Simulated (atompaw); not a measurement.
# bismuth (Bi): PAW (atompaw) pseudisation with LDA (PW92), scalar-relativistic reference atom.

The input file (atompaw 4.2.0.5):

```
Bi 83
LDA-PW scalarrelativistic loggrid 2001 logderivrange -3 5 201
6 6 5 4 0 0
6 1 3
0 0 0
c
c
c
c
c
v
c
c
c
c
v
c
c
c
c
2
2.20 2.10 1.45 1.95
y
2.35
n
y
0.05
n
y
0.45
y
1.05
n
custom rrkj gramschmidtortho besselshape
3 -0.5 vpsmatchnc
1.50
2.20
2.20
2.20
1.65
2.20
PWSCFOUT
UPFDX 0.0125d0 UPFXMIN -7.d0 UPFZMESH 83.d0
END
```

Command:

```bash
atompaw < Bi.input > Bi.log
```

The program printed (summary file):

```
[... start of the log left out ...]
   Valence                  :     -773.16114609924568

 PAW parameters:
       lmax =            2
         rc =    2.2092468559031198
        irc =         1480
   rc_shape =    2.1052296014839333
    rc_vloc =    1.4511889782729523
    rc_core =    1.9515791281826309
   Vloc: VPS match (norm-conservation) with l= 3;e=  -5.0000E-01
   Projector type: RRKJ pseudization + Gram-Schmidt ortho.
   Bessel compensation charge shape zeroed at   2.1052E+00

 Number of basis functions     6
 No.   n  nodes  l      Energy         Cp coeff         Occ
  1    6    5    0   -0.1084713E+01  0.1000000E+01  0.2000000E+01
  2  999    6    0    0.2350000E+01  0.5837557E+00  0.0000000E+00
  3    6    4    1   -0.3504861E+00  0.1000000E+01  0.3000000E+01
  4  999    5    1    0.5000000E-01  0.1024525E-02  0.0000000E+00
  5  999    3    2    0.4500000E+00  0.1000000E+01  0.0000000E+00
  6  999    4    2    0.1050000E+01  0.1015259E+01  0.0000000E+00

 Eigenvalues of overlap operator (in the basis of projectors):
    1       -2.24281922E+01
    2       -8.83692215E-02
    3        7.58737033E-02
    4        8.18131313E-01
    5        5.52883845E+00
    6        5.40656618E+02

The overlap operator has at least one negative eigenvalue!
It might be not positive definite...
Program is stopping.
This probably means that your projectors are too similar
or that your PAW basis is incomplete.
Advice: try to change your input parameters (f.i. : reference energies).
```

The run stopped because the overlap operator built from these waves and projectors is not positive definite.

The run took about 15 s on one core of a shared server CPU.
